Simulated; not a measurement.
System: C$_{2}$HO, charge 0, doublet. C2HO (SMILES C#C[O], doublet).
B3LYP-D3(BJ)/def2-TZVP minimum from the program:
```xyz
4

C      1.2163    -0.0661    -0.3300
C     -0.0160    -0.0137     0.0400
O     -1.1687     0.1087     0.2066
H      2.1478    -0.3907     0.0874
```
Charge 0, spin multiplicity 2.

Atomisation energy term by term, kcal/mol (programs: the program). Open shells are spin-unrestricted; no spin-orbit coupling. Correlated methods leave the cores frozen. Rows without X2C or -DK are non-relativistic. CBS(X,Y): correlation extrapolated as X^-3, Hartree-Fock from the larger set. A bracket is a step between two methods taken in the basis named. 'core' is core correlation in cc-pwCVTZ, 'X2C' scalar relativity in cc-pVTZ-DK, both at CCSD(T). Where a partner has so few electrons that a lower coupled-cluster level is exact, that level stands in. The UHF reference of C2HO (C#C[O], doublet) is spin-contaminated (<S^2> up to 0.07 over the pure value in the sets run).

| term | basis | kcal/mol |
|---|---|---|
| Hartree-Fock | cc-pVQZ | 280.62 |
| CCSD correlation | CBS(cc-pVTZ,cc-pVQZ) | 124.15 |
| (T) | CBS(cc-pVTZ,cc-pVQZ) | 12.98 |
| CCSDT(Q) - CCSD(T) | cc-pVTZ | 0.95 |
| core correlation | cc-pwCVTZ | 2.39 |
| scalar relativity | X2C, cc-pVTZ-DK | -0.43 |
| minus zero-point energy | B3LYP-D3(BJ)/def2-TZVP, harmonic | -11.77 |
| sum: D0 |  | 408.9 |

The step beyond CCSD(T) by other levels: CCSDT(Q) in cc-pVDZ 1.44 kcal/mol.
